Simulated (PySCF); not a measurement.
Mean harmonic wavenumber (cm⁻¹) of eight compounds of closed-shell metals: PBE-D3(BJ) beside PBE0-D3(BJ), computed with PySCF for isolated molecules in the bases named; differences from unrounded values. The eight are the first of their class met in an unordered collection, after screening for sound electronic states; none was chosen by its value. Each level has its own optimised geometry.

```tsv
molecule	basis	PBE0-D3(BJ)	PBE-D3(BJ)	difference
Ga(F)(Et)(OH) (C2H6FGaO), SMILES [Ga]([CH2]C)([OH])[F]	def2-SVP	1311	?	?
Al(Cl)(F)(NHMe) (CH4AlClFN), SMILES C[NH][Al]([F])[Cl]	def2-SVP	1234	1193	-42
CH4S2Zn, SMILES C[S][Zn][SH]	def2-SVP	1166	1128	-38
C2H7BeNO, SMILES C[N](C)[Be][OH]	def2-SVP	1431	?	?
C₂H₄AlNO₂, SMILES C[O][AlH][N]=C=O	def2-SVP	1161	1119	-42
C₃H₇FMg, SMILES [Mg]([F])[CH](C)C	def2-SVP	1378	?	?
Ga(F)2(OH)(OH2) (F₂GaH₃O₂), SMILES O.[F][Ga]([OH])[F] (of its parts, which are bonded in the computed structure), neutral, multiplicity 1	def2-SVP	1057	1016	-41
Zn(Br)(SiH3) (BrH3SiZn), SMILES [SiH3][Zn][Br]	def2-SVP	922	894	-28
```

Problem. What belongs in the gaps? (An estimate is asked for; the answer gives what the named calculation found.)

Solution. 
- C₃H₇FMg, SMILES [Mg]([F])[CH](C)C, PBE-D3(BJ): 1335
- C₃H₇FMg, SMILES [Mg]([F])[CH](C)C, difference: -43
- C2H7BeNO, SMILES C[N](C)[Be][OH], PBE-D3(BJ): 1385
- C2H7BeNO, SMILES C[N](C)[Be][OH], difference: -47
- Ga(F)(Et)(OH) (C2H6FGaO), SMILES [Ga]([CH2]C)([OH])[F], PBE-D3(BJ): 1267
- Ga(F)(Et)(OH) (C2H6FGaO), SMILES [Ga]([CH2]C)([OH])[F], difference: -43

PBE-D3(BJ) lies below PBE0-D3(BJ) in 8 and above it in 0 of the eight; the mean signed difference is -40 and the largest -47 cm⁻¹.
